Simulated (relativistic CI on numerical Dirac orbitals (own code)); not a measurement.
Level scheme of Lr VII

Computed by Dirac-Coulomb-Breit CI, separate exchange-only KLI orbitals for each configuration, model QED, unscaled Slater integrals (own radial code, finite nucleus).

Configurations in the expansion (outside the closed core [Xe] 4f14 5d10): 5f¹¹6s²6p⁶, 5f¹³6s²6p⁴, 5f¹²6s²6p⁵, 5f¹¹6s²6p⁵6d, 5f¹⁰6s²6p⁶6d, 5f¹⁰6s²6p⁶7s, 5f¹²6s²6p⁴6d, 5f¹¹6s²6p⁵6f, 5f¹⁰6s²6p⁶7p, 5f¹¹6s6p⁶6d, 5f¹³6p⁶, 5f¹³6s6p⁵, 5f¹²6s6p⁶, 5f¹²6s6p⁵7s, 5f⁹6s²6p⁶7s². Levels of other configurations are missing.

The lowest level is 5f¹¹6s²6p⁶ ⁴I°15/2, with 89 % of that term; Hund's rules for 5f¹¹6s²6p⁶ give ⁴I° with J = 15/2, in agreement.

| No. | Configuration | Term | J | E (cm⁻¹) | % | Landé g |
| --- | --- | --- | --- | --- | --- | --- |
| 1 | 5f¹¹6s²6p⁶ | ⁴I° | 15/2 | 0.0 | 89 | 1.184 |
| 2 | 5f¹¹6s²6p⁶ | ²G° | 9/2 | 12217.9 | 42 | 1.144 |
| 3 | 5f¹¹6s²6p⁶ | ²H° | 11/2 | 14580.7 | 54 | 1.107 |
| 4 | 5f¹¹6s²6p⁶ | ²P° | 3/2 | 17416.7 | 36 | 1.282 |
| 5 | 5f¹¹6s²6p⁶ | ⁴I° | 13/2 | 19081.0 | 96 | 1.101 |
| 6 | 5f¹¹6s²6p⁶ | ²H° | 9/2 | 29272.8 | 33 | 0.992 |
| 7 | 5f¹¹6s²6p⁶ | ²D° | 5/2 | 29291.9 | 51 | 1.129 |
| 8 | 5f¹¹6s²6p⁶ | ⁴I° | 11/2 | 32632.2 | 47 | 1.116 |
| 9 | 5f¹¹6s²6p⁶ | ⁴F° | 7/2 | 33344.0 | 82 | 1.198 |
| 10 | 5f¹¹6s²6p⁶ | ⁴S° | 3/2 | 34291.8 | 46 | 1.268 |
| 11 | 5f¹¹6s²6p⁶ | ²G° | 7/2 | 36636.9 | 36 | 1.026 |
| 12 | 5f¹¹6s²6p⁶ | ²K° | 15/2 | 38894.8 | 75 | 1.062 |
| 13 | 5f¹¹6s²6p⁶ | ⁴G° | 9/2 | 40165.5 | 61 | 1.168 |
| 14 | 5f¹¹6s²6p⁶ | ²P° | 1/2 | 44358.0 | 84 | 0.576 |
| 15 | 5f¹¹6s²6p⁶ | ²D° | 5/2 | 44827.9 | 43 | 1.174 |
| 16 | 5f¹¹6s²6p⁶ | ²H° | 11/2 | 46271.5 | 48 | 1.078 |
| 17 | 5f¹¹6s²6p⁶ | ²K° | 13/2 | 47900.5 | 51 | 1.003 |
| 18 | 5f¹¹6s²6p⁶ | ⁴F° | 3/2 | 49598.0 | 32 | 0.967 |
| 19 | 5f¹¹6s²6p⁶ | ⁴I° | 9/2 | 50829.1 | 42 | 0.978 |
| 20 | 5f¹¹6s²6p⁶ | ⁴G° | 5/2 | 51330.8 | 45 | 0.844 |
| 21 | 5f¹¹6s²6p⁶ | ²I° | 11/2 | 52164.6 | 55 | 1.006 |
| 22 | 5f¹¹6s²6p⁶ | ⁴D° | 7/2 | 52437.4 | 73 | 1.324 |
| 23 | 5f¹¹6s²6p⁶ | ²L° | 17/2 | 55444.1 | 100 | 1.058 |
| 24 | 5f¹¹6s²6p⁶ | ⁴G° | 7/2 | 60124.4 | 46 | 0.970 |
| 25 | 5f¹¹6s²6p⁶ | ²D° | 5/2 | 60376.8 | 41 | 1.015 |
| 26 | 5f¹¹6s²6p⁶ | ⁴D° | 3/2 | 62616.8 | 30 | 1.112 |
| 27 | 5f¹¹6s²6p⁶ | ²H° | 9/2 | 63618.2 | 79 | 0.948 |
| 28 | 5f¹¹6s²6p⁶ | ²I° | 13/2 | 65238.7 | 48 | 1.013 |
| 29 | 5f¹¹6s²6p⁶ | ²D° | 3/2 | 70551.2 | 39 | 0.986 |
| 30 | 5f¹¹6s²6p⁶ | ²H° | 9/2 | 73148.5 | 44 | 0.956 |

Energies count from the lowest computed level; ° marks odd parity.

The mean weight of the leading LS term, summed over parents, in these 30 levels is 55 %, and that of the leading jj configuration (from the same eigenvectors) 83 %, so jj coupling describes them better and the LS labels are nominal.

At this charge configurations can still be misplaced by up to about 7 % of their energy. Terms inside the open d or f shell come out 10 to 20 % too wide with unscaled integrals. Levels and lines within the n = 5 or 6 shells can be off by up to 10 % or somewhat more, and those that change n by about 2 %, since core polarisation is missing. Levels that differ in their count of f electrons can be misplaced by several ten thousand cm⁻¹, since the correlation energy of f electrons is missing or only estimated; rates across such gaps can be off by orders of magnitude.

LS names give the leading component of a level, which can be under half, so a name can repeat, a term be missing and a line seem to break the LS rules.

Time and hardware: the calculation behind this needed 16 s on one thread (processor not recorded).
